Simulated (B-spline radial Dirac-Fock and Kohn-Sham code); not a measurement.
How the binding energies of Po³⁰⁺ add up

System: the Po³⁰⁺ ion, configuration [Kr] 4d10 4f8; nuclear rms radius 5.5628 fm (A = 209).

Input of the calculation (task.json; shells as n, l, electrons):

```json
{"items": [{
  "Z": 84,
  "q": 30,
  "cfg": [[1, 0, 2], [2, 0, 2], [2, 1, 6], [3, 0, 2], [3, 1, 6], [3, 2, 10], [4, 0, 2], [4, 1, 6], [4, 2, 10], [4, 3, 8]],
  "A": 209,
  "rrms": 5.5628,
  "do": ["binding"]
}]}
```

Run with: `python xray_run.py task.json out`

Level of theory: Dirac-Fock energy differences between relaxed states, corrected for Breit and QED terms; a radial finite-basis atomic code. Electron correlation is not included. Energies are counted from the vacuum level.

All terms are in eV, carry their sign (relaxation lowers the binding energy) and add up to the binding energy; ⟨r⟩ is the mean radius of the orbital in the initial state.

| subshell | −ε (Koopmans) | relaxation | Breit | QED | binding energy | ⟨r⟩ (bohr) |
| --- | --- | --- | --- | --- | --- | --- |
| K (1s) | 94742.0 | -77.76 | -350.72 | -185.88 | 94127.6 | 0.016 |
| L1 (2s) | 18071.1 | -39.54 | -41.95 | -29.09 | 17960.5 | 0.065 |
| L2 (2p1/2) | 17380.3 | -44.62 | -69.16 | -1.17 | 17265.4 | 0.053 |
| L3 (2p3/2) | 14919.8 | -40.18 | -39.59 | -3.43 | 14836.6 | 0.062 |
| M1 (3s) | 5203.6 | -16.05 | -8.34 | -6.88 | 5172.4 | 0.167 |
| M2 (3p1/2) | 4893.6 | -17.24 | -13.91 | -0.48 | 4862.0 | 0.158 |
| M3 (3p3/2) | 4331.0 | -15.19 | -7.54 | -0.91 | 4307.4 | 0.175 |
| M4 (3d3/2) | 3832.1 | -18.04 | -6.30 | 0.48 | 3808.3 | 0.152 |
| M5 (3d5/2) | 3714.4 | -17.30 | -4.23 | 0.17 | 3693.0 | 0.156 |
| N1 (4s) | 1942.4 | -3.30 | -2.21 | -1.89 | 1935.0 | 0.360 |
| N2 (4p1/2) | 1804.7 | -3.41 | -3.59 | -0.12 | 1797.6 | 0.359 |
| N3 (4p3/2) | 1652.0 | -2.76 | -1.85 | -0.25 | 1647.2 | 0.387 |
| N4 (4d3/2) | 1427.5 | -2.97 | -1.38 | 0.12 | 1423.2 | 0.383 |
| N5 (4d5/2) | 1397.5 | -2.75 | -0.85 | 0.04 | 1393.9 | 0.392 |
| N6,7 (4f) | 1116.8 | -3.19 | -0.13 | 0.08 | 1113.6 | 0.377 |

For the deepest level, K (1s), the Breit terms make up -0.373 % of the binding energy, QED -0.197 % and orbital relaxation -0.083 %.

Spin-orbit splittings: 2p 2428.7 eV, 3p 554.6 eV, 3d 115.2 eV, 4p 150.5 eV, 4d 29.28 eV.

Going to the tabulated ground configuration of the next ion removes an electron from N6,7 (4f), computed at 1113.6 eV. NIST lists 1120 ± 60 eV as the ionisation energy of this species (theoretical), +6.38 eV from the computed value, within the stated uncertainty.
